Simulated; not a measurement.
Reactions of C₃H₆AlCl (`C=[C](Cl)[AlH][CH3]`).

Computed with an electronic-structure code on PBE0-D4/def2-TZVP structures; ΔE is electronic, products minus reactants. CCSD(T)/CBS adds triple-zeta CCSD(T) − MP2 to the extrapolated MP2 energy (def2 sets, frozen cores). This one scheme is used for every species. Elements past krypton have def2 core potentials. For Br, Ge, I, Se, Te outer-core shells are correlated without core-valence functions, which leaves a few kJ/mol of doubt a bond. Scalar relativity is left out up to krypton. Each species was taken in one conformer, which may not be the lowest.

```
                                                                               reaction  HF/CBS(def2) (kJ/mol)
  `C=[C](Cl)[AlH][CH3]` + `[CH3][GeH2][SeH]` → `[CH3][AlH][GeH2][CH3]` + `C=C(Cl)[SeH]`                    125
                `C=[C](Cl)[AlH][CH3]` + `[GeH3][Br]` → `[CH3][AlH][GeH3]` + `C=C(Cl)Br`                    165
                                 `C=[C](Cl)[AlH][CH3]` + HI → `[CH3][AlH][I]` + `C=CCl`                   -161
        `C=[C](Cl)[AlH][CH3]` + `F[BH][AlH][F]` → `C=[C](Cl)[AlH][F]` + `C[BH][AlH][F]`                    -61
                               `C=[C](Cl)[AlH][CH3]` + H₂S → `C=C(S)Cl` + `[CH3][AlH2]`                     71
                               `C=[C](Cl)[AlH][CH3]` + H₂O → `[CH3][AlH][OH]` + `C=CCl`                   -141
`C=[C](Cl)[AlH][CH3]` + `B[C](=C)[AlH][F]` → `B[C](=C)[AlH][CH3]` + `C=[C](Cl)[AlH][F]`                      5
                             `C=[C](Cl)[AlH][CH3]` + H₂Te → `[CH3][AlH][TeH]` + `C=CCl`                   -116
                 `C=[C](Cl)[AlH][CH3]` + `NC[SiH3]` → `[CH3][AlH][NH]C[SiH3]` + `C=CCl`                    -83
                            `C=[C](Cl)[AlH][CH3]` + `CF` → `[CH3][AlH][CH2]F` + `C=CCl`                     43
```

Give the CCSD(T)/CBS values in the same order. (Estimate.)

The calculation gave: 103, 131, -149, -60, 67, -124, 5, -113, -82, 43 kJ/mol.

Largest T1 diagnostic: 0.014, for `F[BH][AlH][F]`.

Wall times of runs on species here (2 to 15 atoms): PBE0-D4/def2-TZVP relaxation (26 runs), 0.6 to 91 s each; PBE0-D4/def2-TZVP vibrational analysis (23 runs), 0.8 s to 3.4 min each. They ran on 2 to 4 threads of various Arm Neoverse and Intel Xeon processors (where recorded). Some hosts were shared with other jobs. The program was a development build.
